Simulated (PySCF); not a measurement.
## From computed data to an observable: oscillator strength and radiative lifetime

Ga2(mu-H)2(Cl)4 (Cl4Ga2H2), SMILES [Cl][GaH][Cl].[Cl][GaH][Cl] (of the two monomers; the molecule is their bridged dimer), neutral, multiplicity 1.

Geometry: r2SCAN-D4/def2-SVP. The isomer is the one that the SMILES or the coordinates give; other isomers of the formula were not compared.

TDA-ωB97X/def2-SVPD in PySCF puts the first singlet state with f over 0.02 at 6.48 eV (vertical), with the transition dipole (0.000, -0.390, 0.000) in atomic units.

Q: Find the oscillator strength, the wavelength and the radiative lifetime that this transition would have in vacuum if emission retraced absorption.

A: 
|μ|² = 0.1521 au, so |μ| = 0.99 D. ΔE = 6.48/27.211 = 0.2381 hartree. f = (2/3) ΔE |μ|² = 0.024 (the program prints 0.024).
λ = 1239.84/6.48 = 191 nm; ν = 52265 cm⁻¹.
Einstein's coefficient A = 0.6670 ν² f s⁻¹ (ν in cm⁻¹) = 4.4e7 s⁻¹, so τ = 1/A = 23 ns. This state is S2; the lower singlet has f = 0.000. The figure is the radiative limit of this one transition; relaxation, internal conversion, crossing to triplets and a medium change what is measured.
